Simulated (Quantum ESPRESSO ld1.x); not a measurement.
The run below uses ld1.x (Quantum ESPRESSO 7.5).

```
 &input
    atom='Np',
    iswitch=1,
    rel=2,
    dft='PZ',
    config='[Ar] 3d10 4s2 4p2',
    rel_dist='average',
    verbosity='high',
    lsmall=.true.,
    prefix='ld1',
    max_out_wfc=37,
    file_charge='ld1.rho',
 /
```

Command: `OMP_NUM_THREADS=1 ld1.x < ld1.in > ld1.out`

Output (excerpt):

```
     Program LD1 v.7.5 starts

     --------------------------- All-electron run ----------------------------

     dirac relativistic calculation

     atomic number is 93.00
     dft =PZ   lsd =0 sic =0 latt =0  beta=0.20 tr2=1.0E-14
     Exchange-correlation= PZ
                           (   1   1   0   0   0   0   0)
     mesh =2143 r(mesh) =  99.82319 a.u. xmin = -8.00 dx = 0.00800
     1 Ry =  13.60569312 eV, c = 137.03599908

     n l j   nl                  e(Ry)          e(Ha)          e(eV)
     Spin orbit split results
     1 0 0.5 1S 1( 2.00)   -9010.062308474   -4505.031154237-122588.1427882
     2 0 0.5 2S 1( 2.00)   -1908.578135798    -954.289067899 -25967.5284169
     2 1 0.5 2P 1( 2.00)   -1851.824362569    -925.912181284 -25195.3539948
     2 1 1.5 2P 1( 4.00)   -1553.818258464    -776.909129232 -21140.7743936
     3 0 0.5 3S 1( 2.00)    -671.676851571    -335.838425785  -9138.6291203
     3 1 0.5 3P 1( 2.00)    -646.814119413    -323.407059707  -8800.3544164
     3 1 1.5 3P 1( 4.00)    -575.033126474    -287.516563237  -7823.7242544
     3 2 1.5 3D 1( 4.00)    -537.363012965    -268.681506482  -7311.1962500
     3 2 2.5 3D 1( 6.00)    -522.627791165    -261.313895583  -7110.7133441
     4 0 0.5 4S 1( 2.00)    -329.629944696    -164.814972348  -4484.8438717
     4 1 0.5 4P 1( 0.67)    -318.677596525    -159.338798262  -4335.8295835
     4 1 1.5 4P 1( 1.33)    -293.613013297    -146.806506648  -3994.8085558
     Averaged results
     1 0     1S 1( 2.00)   -9010.062308474   -4505.031154237-122588.1427882
     2 0     2S 1( 2.00)   -1908.578135798    -954.289067899 -25967.5284169
     2 1     2P 1( 6.00)   -1653.153626499    -826.576813249 -22492.3009273
     3 0     3S 1( 2.00)    -671.676851571    -335.838425785  -9138.6291203
     3 1     3P 1( 6.00)    -598.960124120    -299.480062060  -8149.2676417
     3 2     3D 1(10.00)    -528.521879885    -264.260939943  -7190.9065065
     4 0     4S 1( 2.00)    -329.629944696    -164.814972348  -4484.8438717
     4 1     4P 1( 2.00)    -301.967874373    -150.983937186  -4108.4822317

     final scf error:  8.7E-15 reached in  17 iterations

     Etot =  -51430.129040 Ry,  -25715.064520 Ha, -699742.552990 eV

     Ekin =   64781.673811 Ry,   32390.836906 Ha,  881399.573872 eV
     Encl = -123963.275019 Ry,  -61981.637510 Ha,-1686606.278434 eV
     Eh   =    8403.483801 Ry,    4201.741901 Ha,  114335.221763 eV
     Exc  =    -652.011633 Ry,    -326.005816 Ha,   -8871.070190 eV

     normalization and overlap integrals

     s(1S/1S) =  1.000000  <r> =   0.0134  <r2> =    0.0003  r(max) =   0.0079
     LC norm =  0.86913183 + SC norm =  0.13086817 =  1.00000000
     s(2S/2S) =  1.000000  <r> =   0.0555  <r2> =    0.0037  r(max) =   0.0476
     LC norm =  0.96900457 + SC norm =  0.03099543 =  1.00000000
     s(2P/2P) =  1.000000  <r> =   0.0449  <r2> =    0.0026  r(max) =   0.0346
     LC norm =  0.96890725 + SC norm =  0.03109275 =  1.00000000
     s(2P/2P) =  1.000000  <r> =   0.0552  <r2> =    0.0037  r(max) =   0.0429
     LC norm =  0.97380072 + SC norm =  0.02619928 =  1.00000000
     s(3S/3S) =  1.000000  <r> =   0.1424  <r2> =    0.0233  r(max) =   0.1336
     LC norm =  0.98898254 + SC norm =  0.01101746 =  1.00000000
     s(3P/3P) =  1.000000  <r> =   0.1334  <r2> =    0.0208  r(max) =   0.1234
     LC norm =  0.98904741 + SC norm =  0.01095259 =  1.00000000
     s(3P/3P) =  1.000000  <r> =   0.1508  <r2> =    0.0264  r(max) =   0.1402
     LC norm =  0.99041975 + SC norm =  0.00958025 =  1.00000000
     s(3D/3D) =  1.000000  <r> =   0.1295  <r2> =    0.0196  r(max) =   0.1085
     LC norm =  0.99058887 + SC norm =  0.00941113 =  1.00000000
     s(3D/3D) =  1.000000  <r> =   0.1346  <r2> =    0.0210  r(max) =   0.1121
     LC norm =  0.99092815 + SC norm =  0.00907185 =  1.00000000
     s(4S/4S) =  1.000000  <r> =   0.2820  <r2> =    0.0897  r(max) =   0.2812
     LC norm =  0.99492719 + SC norm =  0.00507281 =  1.00000000
     s(4P/4P) =  1.000000  <r> =   0.2764  <r2> =    0.0869  r(max) =   0.2746
     LC norm =  0.99500585 + SC norm =  0.00499415 =  1.00000000
     s(4P/4P) =  1.000000  <r> =   0.3008  <r2> =    0.1027  r(max) =   0.2998
     LC norm =  0.99544783 + SC norm =  0.00455217 =  1.00000000

     LC charge = 31.31540888 + SC charge =  0.68459112 = 32.00000000

     ------------------------ End of All-electron run ------------------------
```

Run on one thread of a shared host, so times are rough (Intel(R) Xeon(R) Processor @ 2.60GHz): 0.57 s of CPU time, 0.95 s wall, 17 iterations on 2143 mesh points.
